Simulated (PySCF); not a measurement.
Dipole response of At²⁺ (astatine, charge +2)

[Xe] 4f14 5d10 6s2 6p3, high-spin 4S determinant. All numbers are calculated (PySCF 2.14, scalar relativity through the core potential, in aug-cc-pVQZ-PP with one added diffuse shell each of s, p, d, f, g type with ECP60MDF (8s8p6d4f3g, 117 functions)). Coupled (time-dependent) response in atomic units; α is the mean over directions.

```json
{"method": "r2SCANh", "mean α (bohr³)": "15.80", "C₆ (like pair)": "131.9", "S(−4)": "40.58"}
```

S(−4) is the Cauchy moment in α(ω) = α(0) + S(−4) ω² + …

α(iu) at r2SCANh:

```
u (hartree)  α(iu) (bohr³)
          0          15.80
     0.0500          15.70
      0.100          15.40
      0.200          14.35
      0.300          12.92
      0.500          9.969
      0.750          7.149
       1.00          5.324
       1.50          3.335
       2.00          2.336
       3.00          1.362
       5.00         0.6297
```

For an ion, C₆ is the dispersion term alone; charge-induced terms of lower order in 1/R come first.

Energies and moments cover only the electrons outside the core potential. Spin-orbit coupling, which splits the p, d and f shells strongly at this Z, is absent. Spin-orbit coupling is strong in this species (close to jj coupling), so the high-spin LS determinant is a model state, not a physical level.
